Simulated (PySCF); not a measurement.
Molecule: SMILES N#[C][Ge@@H]([GeH3])[CH2][SiH3], C2H9Ge2NSi.

Molfile (atoms numbered from 1):
```
C2H9Ge2NSi
     RDKit          3D

 15 14  0  0  0  0  0  0  0  0999 V2000
    0.0811   -2.5731    2.0849 N   0  0  0  0  0  0  0  0  0  0  0  0
   -0.0821   -1.9475    1.1216 C   0  0  0  0  0  0  0  0  0  0  0  0
   -0.3826   -0.8583   -0.4489 Ge  0  0  1  0  0  4  0  0  0  0  0  0
   -2.3669    0.4526    0.0179 Ge  0  0  0  0  0  4  0  0  0  0  0  0
    1.2375    0.2032   -0.6982 C   0  0  0  0  0  0  0  0  0  0  0  0
    1.6536    1.3742    0.7200 Si  0  0  0  0  0  4  0  0  0  0  0  0
   -0.5832   -1.8560   -1.6030 H   0  0  0  0  0  0  0  0  0  0  0  0
   -2.2103    1.1449    1.3797 H   0  0  0  0  0  0  0  0  0  0  0  0
   -3.5960   -0.4691    0.0386 H   0  0  0  0  0  0  0  0  0  0  0  0
   -2.5378    1.5142   -1.0829 H   0  0  0  0  0  0  0  0  0  0  0  0
    2.0741   -0.4954   -0.8632 H   0  0  0  0  0  0  0  0  0  0  0  0
    1.1135    0.7883   -1.6247 H   0  0  0  0  0  0  0  0  0  0  0  0
    1.8004    0.6160    1.9969 H   0  0  0  0  0  0  0  0  0  0  0  0
    2.9241    2.1047    0.4287 H   0  0  0  0  0  0  0  0  0  0  0  0
    0.5516    2.3737    0.8767 H   0  0  0  0  0  0  0  0  0  0  0  0
  1  2  3  0
  2  3  1  0
  3  4  1  0
  3  5  1  0
  5  6  1  0
  3  7  1  6
  4  8  1  0
  4  9  1  0
  4 10  1  0
  5 11  1  0
  5 12  1  0
  6 13  1  0
  6 14  1  0
  6 15  1  0
M  END
```

Geometry PBE0-D3(BJ)/def2-SVP throughout; GIAO in PySCF 2.14.0 with density-fitted response routines, gas phase, one conformer, non-relativistic; equivalent atoms averaged; basis pcSseg-1.

(1) How do the absolute shieldings σ depend on the functional? (a selection of nuclei; ppm; last column core-seconds on shared hosts with different chips, so compare them loosely; the GGAs took longer than the global hybrids here, which isn't the general rule, and the cause wasn't traced)

(2) Which nucleus among those listed moves most, in ppm?

## Answers

(1) 
```tsv
functional	kind	N1	C2	C5	Ge3	Ge4	H7	H8/H9/H10	H11	H12	core-s
HF	Hartree–Fock	-123.2	58.0	205.7	1643.9	1783.8	27.40	28.15	31.57	32.20	22
LDA	LDA	-112.7	55.5	187.8	1415.3	1592.4	25.57	26.74	30.15	30.72	39
PBE	GGA	-103.6	60.8	187.4	1443.8	1602.3	26.29	27.37	30.61	31.17	46
BLYP	GGA	-106.8	57.1	181.0	1414.6	1572.5	26.53	27.58	30.79	31.34	46
BP86	GGA	-102.2	60.7	186.6	1434.7	1593.7	26.31	27.37	30.66	31.22	46
OPBE	GGA	-87.4	69.0	193.5	1468.6	1607.6	26.47	27.47	30.67	31.21	46
KT2	GGA	-84.9	74.0	190.6	1501.5	1662.6	26.25	27.40	30.58	31.16	42
KT3	GGA	-81.2	73.3	189.4	1492.7	1637.3	26.68	27.72	30.78	31.34	42
B97-D	GGA	-91.8	63.3	185.1	1434.9	1583.7	26.56	27.58	30.83	31.38	42
B3LYP	global hybrid	-110.9	56.2	187.3	1462.1	1618.1	26.68	27.64	30.92	31.49	36
PBE0	global hybrid	-108.3	59.8	194.4	1501.0	1656.1	26.52	27.49	30.82	31.40	37
mPW1PW91	global hybrid	-108.9	59.0	193.3	1493.3	1645.7	26.59	27.54	30.86	31.44	37
WP04	global hybrid	-106.9	50.1	178.2	1425.5	1553.2	27.36	28.22	31.10	31.65	28
B97-2	global hybrid	-100.0	62.0	192.7	1489.9	1638.9	26.69	27.63	30.92	31.49	29
BHandHLYP	global hybrid	-116.5	55.8	194.9	1532.1	1683.5	26.92	27.79	31.12	31.72	29
CAM-B3LYP	range-separated hybrid	-110.3	55.9	192.6	1481.7	1642.8	26.68	27.59	30.97	31.55	41
wB97X-D	range-separated hybrid	-107.4	59.2	195.5	1496.9	1656.6	26.74	27.64	31.05	31.63	41
LC-wPBE	range-separated hybrid	-102.9	58.5	201.7	1508.3	1665.2	26.76	27.61	31.07	31.63	48
```

(2) Ge4 (germanium bonded to Ge, 3 H): from 1553.2 ppm with WP04 to 1783.8 ppm with HF. The smallest spread is 1.42 ppm, at H11. Proton shifts span only some 12 ppm, so a few tenths of a ppm matter as much there as several ppm in carbon.

Relativistic effects, spin–orbit coupling among them, are left out; they matter for Ge and for the light atoms bonded to it.
